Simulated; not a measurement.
Calculated with an electronic-structure code (gas phase, PBE0-D4/def2-TZVP geometries, no zero-point term in ΔE). CBS: MP2 limit from def2 TZ/QZ plus the TZ coupled-cluster correction, frozen cores. This one scheme is used for every species. Functionals use def2-TZVPP. B3LYP here is the variant with VWN-RPA as its local correlation; programs differ in this. Each species was taken in one conformer, which may not be the lowest.

Reaction (ligand exchange at a B–C bond): `OBCS[SiH3]` + `OCO` → `OBOCO` + `CS[SiH3]`

CCSD(T)/CBS gives -121.2 kJ/mol.

Problem. Another level gave -123.0 kJ/mol. Which?
A. PBE-D4/def2-TZVPP
B. B3LYP/def2-TZVPP
C. HF/def2-TZVPP
D. CCSD(T)/def2-TZVPP

Solution. D. CCSD(T)/def2-TZVPP -123.0, B3LYP -128.2, PBE-D4 -117.9, HF/def2-TZVPP -135.7 kJ/mol.

Largest T1 diagnostic among the species: 0.013.

In def2-TZVPP, CCSD(T) changes the Hartree–Fock value by +12.7 kJ/mol (the triples alone add +1.3 kJ/mol) and MP2 changes it by +12.7 kJ/mol.

CCSD(T)/CBS has its own doubt, a few kJ/mol and more with outer-core shells, so smaller differences from it don't rank the levels.

Wall times of runs on species here (7 to 12 atoms): PBE-D4/def2-TZVPP single point (4 runs), 1 to 3.9 s each on 2 to 4 threads; PBE0-D4/def2-TZVP vibrational analysis (2 runs), 39 s to 5.4 min each on 4 threads. They ran on various AMD EPYC, Arm Neoverse and Intel Xeon processors. The hosts were shared with other jobs. The program was a development build.
